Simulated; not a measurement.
Isomers of C2H4BrFSi, relaxed with PBE0-D4/def2-TZVP; electronic energies, one conformer each and not always the lowest. Functionals use def2-TZVPP; CBS adds triple-zeta CCSD(T) − MP2 to the MP2 limit of def2-TZVPP and def2-QZVPP.

Outer-core shells of Br are correlated without core-valence functions. Scalar relativity is left out up to krypton. Spin–orbit coupling is left out.

Question: Order them by energy at frozen-core CCSD(T)/CBS, lowest first. (Best estimate.)
A. `FC1(Br)C[SiH2]1`
B. `F[Si]1(Br)CC1`
C. `C=C[SiH](F)Br`
D. `F[C@H]1C[Si@@H]1Br`
E. `F/C(Br)=C\[SiH3]`

Answer: C (0.0 kJ/mol), B (61.1 kJ/mol), D (291.3 kJ/mol), E (370.8 kJ/mol), A (430.9 kJ/mol).

Question: How do HF/CBS(def2), PBE-D4, ωB97M-V, B2PLYP place them (kJ/mol, against `C=C[SiH](F)Br`)? (An estimate is asked.)

Answer: The calculation gave: 
```tsv
isomer	HF/CBS(def2)	PBE-D4	ωB97M-V	B2PLYP
`FC1(Br)C[SiH2]1`	476.4	381.9	415.5	427.9
`F[Si]1(Br)CC1`	89.5	42.4	52.6	62.7
`F/C(Br)=C\[SiH3]`	388.3	329.8	358.5	359.4
`F[C@H]1C[Si@@H]1Br`	322.4	249.8	276.1	289.1
```

Wall times of runs on species here: PBE0-D4/def2-TZVP vibrational analysis (2 runs), 88 s to 2.6 min each. They ran on 2 to 4 threads of AMD EPYC 7R13 (where recorded), plus one NVIDIA H100 GPU for one of the runs. Some shared hosts and GPUs; development build.
